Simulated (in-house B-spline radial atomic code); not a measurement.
RPA and G0W0 for Fr V (Fr4+), [Xe] 4f14 5d10 6s2 6p3, highest spin, as one setting changes: the share of exact exchange in the PBE hybrid start. A dash marks a level of low quasi-particle weight. Computed with an all-electron radial atomic-structure program (B-spline basis): all electrons, scalar-relativistic (spin-free one-electron X2C), finite nucleus, each spin shell either full or empty, empty states to l = 9 with an (l + 1/2)⁻⁴ tail; G0W0 by contour deformation at full frequency.

Without the two-electron picture change, the correlation of inner shells comes somewhat too large for so heavy an element.

Spin-orbit coupling, left out, splits p levels strongly here.

```json
{"share of exact exchange in the PBE hybrid start": "0", "mean-field level (eV)": "-48.60", "G0W0 level (eV)": "6p up -54.50", "RPA correlation (Eh)": "-7.5519"}
{"share of exact exchange in the PBE hybrid start": "0.1", "mean-field level (eV)": "-49.24", "G0W0 level (eV)": "6p up -54.53", "RPA correlation (Eh)": "-7.5035"}
{"share of exact exchange in the PBE hybrid start": "0.2", "mean-field level (eV)": "-49.87", "G0W0 level (eV)": "6p up -54.56", "RPA correlation (Eh)": "-7.4562"}
{"share of exact exchange in the PBE hybrid start": "0.3", "mean-field level (eV)": "-50.50", "G0W0 level (eV)": "6p up -54.58", "RPA correlation (Eh)": "-7.4101"}
{"share of exact exchange in the PBE hybrid start": "0.4", "mean-field level (eV)": "?", "G0W0 level (eV)": "?", "RPA correlation (Eh)": "?"}
{"share of exact exchange in the PBE hybrid start": "0.5", "mean-field level (eV)": "-51.77", "G0W0 level (eV)": "6p up -54.62", "RPA correlation (Eh)": "-7.3209"}
{"share of exact exchange in the PBE hybrid start": "0.6", "mean-field level (eV)": "-52.41", "G0W0 level (eV)": "6p up -54.63", "RPA correlation (Eh)": "-7.2777"}
{"share of exact exchange in the PBE hybrid start": "0.7", "mean-field level (eV)": "-53.05", "G0W0 level (eV)": "6p up -54.64", "RPA correlation (Eh)": "-7.2355"}
{"share of exact exchange in the PBE hybrid start": "0.8", "mean-field level (eV)": "-53.68", "G0W0 level (eV)": "6p up -54.65", "RPA correlation (Eh)": "-7.194"}
{"share of exact exchange in the PBE hybrid start": "0.9", "mean-field level (eV)": "?", "G0W0 level (eV)": "?", "RPA correlation (Eh)": "?"}
{"share of exact exchange in the PBE hybrid start": "1", "mean-field level (eV)": "-54.96", "G0W0 level (eV)": "6p up -54.67", "RPA correlation (Eh)": "-7.1136"}
```

(1) What belongs in the row for 0.4?

(2) What belongs in the row for 0.9?

(3) At what share of exact exchange does G0W0 leave the highest level unchanged?

Answers

(1) mean-field level (eV): -51.14; G0W0 level (eV): 6p up -54.60; RPA correlation (Eh): -7.365.

(2) mean-field level (eV): -54.32; G0W0 level (eV): 6p up -54.66; RPA correlation (Eh): -7.1534.

(3) Near 0.95, where the shift changes sign (-0.341 eV at 0.9, +0.290 eV at 1).

Run times: 8 timed runs behind this took 15 to 17 s of wall time each (median 16 s), on one thread (processor not recorded).
